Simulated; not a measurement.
Harmonic frequencies (cm⁻¹) at PBE0-D4/def2-TZVP from the program: 104, 163, 233, 366, 415, 475, 540, 608, 662, 674, 746, 763, 804, 832, 890, 933, 948, 1013, 1088, 1204, 1243, 1428, 1445, 2200, 2211, 2219, 3045, 3063, 3106, 3120.

Q: Which molecule is it?
A. `C=C[SiH2][SiH2]F`
B. `F[SiH]1CC[SiH2]1`
C. `F[SiH2]/C=C/[SiH3]`
D. `FC[SiH]1C[SiH2]1`

A: B.

Wall times of runs on species here: PBE0-D4/def2-TZVP vibrational analysis (4 runs), 74 s to 3.4 min each. They ran on 4 threads of various AMD EPYC and Arm Neoverse processors. Shared hosts; development build.
